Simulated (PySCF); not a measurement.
**MSi cations for M along the halogens**

PBE0 with double-zeta basis sets in PySCF, for the lowest determinant that a PBE0 search found; no spin–orbit coupling. De refers to high-spin ground-configuration atoms (the charge goes to the atom of lower measured ionisation energy or higher electron affinity, which is not always the lowest computed limit). A positive dipole points towards Si; it is taken about the centre of mass and depends on that origin.

```
 M                   basis  charged atom  state (unpaired electrons)  Re (Å)  ωe (cm⁻¹)  De (eV)  μ (D)
 F              6-31G(d,p)           Si+      singlet (closed shell)   1.556       1039     6.60   3.37
Cl                def2-SVP           Si+      singlet (closed shell)   1.974        670     5.09   3.65
Br                def2-SVP           Si+      singlet (closed shell)   2.119        535     4.66   4.84
 I              x2c-SVPall           Si+      singlet (closed shell)   2.325        458     4.21   4.86
At  cc-pV(D+d)Z/cc-pVDZ-PP           Si+      singlet (closed shell)   2.414        419      n/a   5.14
```

The shortest bond is that of SiF⁺ (1.556 Å), the longest that of SiAt⁺ (2.414 Å).

The rows differ in basis set, which adds steps of its own.

Down a group the atoms grow and get heavier, so bonds lengthen and wavenumbers fall; this series shows no clear exception.

These are scalar-relativistic numbers at best; spin–orbit coupling would shift them, the dissociation energy most. For an ion De counts to the pair picked by the measured ionisation energies or electron affinities, which need not be the lowest pair at this level.
